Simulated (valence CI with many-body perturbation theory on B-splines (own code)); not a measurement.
Level structure of Md LXXIX

Computed by configuration interaction combined with many-body perturbation theory (CI+MBPT): five valence electrons over a frozen Dirac-Fock core [Ar], a basis of 7 s, 7 p, 8 d, 6 f, 4 g, 1 h functions for each j, with the one-electron correlation potential Σ1 (screened to all orders), the two-electron term Σ2, the three-electron term Σ3, Breit, model QED; selected single and double excitations, second order for the rest, scaled by the run's own slope (own B-spline code, finite nucleus).

No measured spectrum was set against this ion. As an estimate, large intervals hold to a few tenths of a per cent, small ones and those within an open d or f shell to about a per cent. Only levels of the ground parity were solved; by the run's estimate the other parity begins above the list, which can be wrong where configurations are misplaced.

Levels 1 to 10 of 10, with energies above the lowest level, (3d3/2^4 3d5/2) J=5/2. "Leading %" is the weight of the configuration and term that name the level; weights of strongly mixed levels are sums over their largest components and can fall short, so below about 35 % the name and the second component can differ from the true leading terms, or belong to a minority configuration. In the jj column 3d3/2^4 stands for four electrons in 3d with j = 3/2. Lifetimes count E1, E2, E3, M1 and M2 decay at the calculated energies, and are blank where another channel may lead or the interval is too uncertain; long ones can be off by a factor of two.

```json
{"No.": "1", "Configuration": "3d5", "Term": "2D", "J": "5/2", "E (cm⁻¹)": "0", "Leading %": "29", "Lifetime": "", "Second component": "21 % 3d5 4P", "Leading jj": "3d3/2^4 3d5/2 (100 %)"}
{"No.": "2", "Configuration": "3d5", "Term": "6S", "J": "5/2", "E (cm⁻¹)": "2335800", "Leading %": "27", "Lifetime": "2.84 ns", "Second component": "26 % 3d5 4P", "Leading jj": "3d3/2^3 3d5/2^2 (99 %)"}
{"No.": "3", "Configuration": "3d5", "Term": "2H", "J": "11/2", "E (cm⁻¹)": "2450700", "Leading %": "48", "Lifetime": "", "Second component": "27 % 3d5 4G", "Leading jj": "3d3/2^3 3d5/2^2 (100 %)"}
{"No.": "4", "Configuration": "3d5", "Term": "4G", "J": "7/2", "E (cm⁻¹)": "2455600", "Leading %": "29", "Lifetime": "6.93 ns", "Second component": "27 % 3d5 2F", "Leading jj": "3d3/2^3 3d5/2^2 (100 %)"}
{"No.": "5", "Configuration": "3d5", "Term": "4D", "J": "3/2", "E (cm⁻¹)": "2494000", "Leading %": "36", "Lifetime": "3.31 ns", "Second component": "25 % 3d5 4P", "Leading jj": "3d3/2^3 3d5/2^2 (100 %)"}
{"No.": "6", "Configuration": "3d5", "Term": "2G", "J": "9/2", "E (cm⁻¹)": "2537300", "Leading %": "39", "Lifetime": "11.5 μs", "Second component": "23 % 3d5 4F", "Leading jj": "3d3/2^3 3d5/2^2 (100 %)"}
{"No.": "7", "Configuration": "3d5", "Term": "2D", "J": "5/2", "E (cm⁻¹)": "2597200", "Leading %": "43", "Lifetime": "445 ns", "Second component": "22 % 3d5 2F", "Leading jj": "3d3/2^3 3d5/2^2 (100 %)"}
{"No.": "8", "Configuration": "3d5", "Term": "2F", "J": "7/2", "E (cm⁻¹)": "2643200", "Leading %": "39", "Lifetime": "106 ns", "Second component": "38 % 3d5 2G", "Leading jj": "3d3/2^3 3d5/2^2 (100 %)"}
{"No.": "9", "Configuration": "3d5", "Term": "2S", "J": "1/2", "E (cm⁻¹)": "2676700", "Leading %": "38", "Lifetime": "2.95 μs", "Second component": "30 % 3d5 4P", "Leading jj": "3d3/2^3 3d5/2^2 (99 %)"}
{"No.": "10", "Configuration": "3d5", "Term": "2D", "J": "3/2", "E (cm⁻¹)": "2897500", "Leading %": "68", "Lifetime": "76.0 ns", "Second component": "14 % 3d5 4F", "Leading jj": "3d3/2^3 3d5/2^2 (99 %)"}
```

The ionisation energy to 3d4 3P_0 of the next ion comes out as 10407 eV (NIST: 10410 ± 120 eV (theoretical)). All 10 levels together are meant to be complete up to 3013400 cm⁻¹.

The calculation behind this took 51 s on one thread of Arm Neoverse N1. The host was shared, so the time is rough.
